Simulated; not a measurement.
Geometry optimisation, RKS PBE-D4/def2-SVP.

Input file:

```yaml
crystal:
  periodic: [false, false, false]
  atoms:
    - { symbol: C, position_ang: [-1.2445, 0.7382, -0.1655] }
    - { symbol: Si, position_ang: [0.0991, 0.4277, 1.0099] }
    - { symbol: Ga, position_ang: [1.0457, 0.1367, 0.6523] }
    - { symbol: P, position_ang: [1.603, -1.5961, -1.1796] }
    - { symbol: H, position_ang: [-1.5021, -0.1316, -0.7969] }
    - { symbol: H, position_ang: [-1.0025, 1.6305, -0.8528] }
    - { symbol: H, position_ang: [-2.1739, 1.0703, 0.397] }
    - { symbol: H, position_ang: [-0.2284, -0.6812, 1.8705] }
    - { symbol: H, position_ang: [0.3606, 1.639, 1.8762] }
    - { symbol: H, position_ang: [1.9131, -0.0523, 0.2327] }
    - { symbol: H, position_ang: [0.8293, -0.8429, -2.1807] }
    - { symbol: H, position_ang: [0.3777, -2.3935, -0.829] }
basis:
  gaussian: { orbitals: def2-SVP }
hamiltonian:
  xc: pbe
  dispersion: d4
relax:
  f_tol: 0.015
  max_steps: 40
```

Command:

```bash
$ dft run input.yaml --threads 2 --pin off --max-ram 3072MiB --backend cpu --events-out ev --progress --plain --runs-dir out
```

Problem. Where does it end, and by what steps?

Solution. It did not converge within its limit. After 39 steps the energy has fallen by 75.937 eV; H12 moved furthest, 1.95 Å. The start is strongly strained (largest force component 225 eV/Å).

```tsv
step	energy less start (eV)	largest force component (eV/Å)	accepted
0	0.0000	224.717	yes
2	-59.4750	30.894	yes
4	-71.3204	6.246	yes
6	-74.3712	1.550	yes
8	-75.6775	1.215	yes
10	-75.8306	0.173	yes
12	-75.8646	0.368	yes
14	-75.8855	0.301	yes
16	-75.9117	0.124	yes
18	-75.9179	0.059	yes
20	-75.9196	0.027	yes
22	-75.9208	0.122	yes
24	-75.9235	0.045	yes
26	-75.9249	0.151	yes
28	-75.9284	0.048	yes
30	-75.9297	0.139	no
32	-75.9330	0.077	yes
34	-75.9344	0.087	yes
36	-75.9356	0.032	yes
38	-75.9365	0.044	yes
39	-75.9368	0.041	yes
```

```xyz
12
Properties=species:S:1:pos:R:3
C -1.774 0.626 0.182
Si -0.186 0.716 1.222
Ga 1.655 -0.465 0.183
P 1.190 -1.937 -1.575
H -2.081 -0.429 0.022
H -1.619 1.090 -0.815
H -2.608 1.157 0.685
H -0.435 0.115 2.590
H 0.196 2.162 1.455
H 3.153 -0.460 0.713
H 2.323 -1.567 -2.383
H 0.263 -1.064 -2.246
```

The run took 120 s on 2 threads of Arm Neoverse V1, with other jobs on the host, peak memory 0.18 GiB.
